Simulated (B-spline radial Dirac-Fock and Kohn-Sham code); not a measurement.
# X-ray scattering factor of Ac⁷¹⁺

System: Ac⁷¹⁺, configuration 1s2 2s2 2p6 3s2 3p6.

The computed values come from an atomic code on a B-spline grid: configuration-average Dirac-Fock orbitals. f₀ is the Fourier transform of the spherical electron density, S the Waller-Hartree incoherent function, and s = sin θ/λ.

```csv
s (Å⁻¹),f₀,S
0,18.000,0.000
0.04,17.997,0.003
0.05,17.996,0.005
0.06,17.994,0.007
0.08,17.989,0.012
0.1,17.983,0.019
0.12,17.976,0.027
0.16,17.957,0.048
0.2,17.933,0.075
0.25,17.895,0.117
0.32,17.829,0.191
0.41,17.721,0.312
0.52,17.554,0.495
0.66,17.290,0.781
0.85,16.847,1.253
1.08,16.197,1.922
1.37,15.241,2.862
1.75,13.849,4.151
2.22,12.086,5.680
2.83,10.014,7.412
3.61,8.014,9.178
4.59,6.483,10.803
5.85,5.368,12.271
```

f₀ starts at the number of electrons, 18, and has fallen to half at s ≈ 3.23 Å⁻¹. The sum of ⟨r²⟩ over the electrons is 0.2284 bohr².
